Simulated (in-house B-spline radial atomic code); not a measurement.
At⁷⁺: [Xe] 4f14 5d9 7g1 (an excited or competing configuration)

Level of theory: Dirac-Hartree-Fock, average of configuration, Fermi nucleus of rms radius 5.53912 fm; calculated with an all-electron radial atomic-structure program (B-spline basis).

Effective charges: Z_r = [3n² - l(l+1)]/(2<r>) from the radius, Z_e = n√(-2ε) from the energy, and Slater's rules. Values are occupation-weighted means over j. An effective charge above Z reflects the relativistic contraction of the inner shells.

| shell | electrons | ε (eV) | <r> (bohr) | Z_r | Z_e | Slater |
| --- | --- | --- | --- | --- | --- | --- |
| 1s | 2 | -96491 | 0.01529 | 98.11 | 84.21 | 84.70 |
| 2s | 2 | -17734 | 0.06356 | 94.40 | 72.21 | 80.85 |
| 2p | 6 | -15292 | 0.0582 | 85.91 | 67.05 | 80.85 |
| 3s | 2 | -4481.3 | 0.1651 | 81.79 | 54.45 | 73.75 |
| 3p | 6 | -3767.3 | 0.1671 | 74.81 | 49.92 | 73.75 |
| 3d | 10 | -2983.2 | 0.1529 | 68.66 | 44.42 | 63.85 |
| 4s | 2 | -1176.1 | 0.3629 | 66.14 | 37.19 | 57.25 |
| 4p | 6 | -935.51 | 0.3855 | 59.66 | 33.17 | 57.25 |
| 4d | 10 | -640.66 | 0.4054 | 51.80 | 27.45 | 45.85 |
| 4f | 14 | -327.1 | 0.416 | 43.27 | 19.61 | 34.45 |
| 5s | 2 | -313.76 | 0.7929 | 47.29 | 24.01 | 27.35 |
| 5p | 6 | -240.13 | 0.8835 | 41.31 | 21.01 | 27.35 |
| 5d | 9 | -148.28 | 1.06 | 32.54 | 16.51 | 14.20 |
| 7g | 1 | -18.132 | 7.681 | 8.27 | 8.08 | - |

The least bound orbital is 7g7/2 at -18.13 eV, and it is also the most diffuse (<r> = 7.684 bohr).

Spin-orbit splittings of the orbital energies (j = l + 1/2 above j = l - 1/2 when positive): 2p 2604 eV, 3p 594 eV, 3d 123.8 eV, 4p 150.3 eV, 4d 28.32 eV, 4f 6.686 eV, 5p 31.35 eV, 5d 4.45 eV, 7g -0.007725 eV.

For the 1s electron the small component carries 10.6 % of the norm, the zero-frequency Breit interaction raises the level by 388.2 eV, self-energy by 255.9 eV, and vacuum polarisation lowers it by 57.18 eV.

Timing: the run behind this took 1.2 s (wall time) on one thread (processor not recorded).
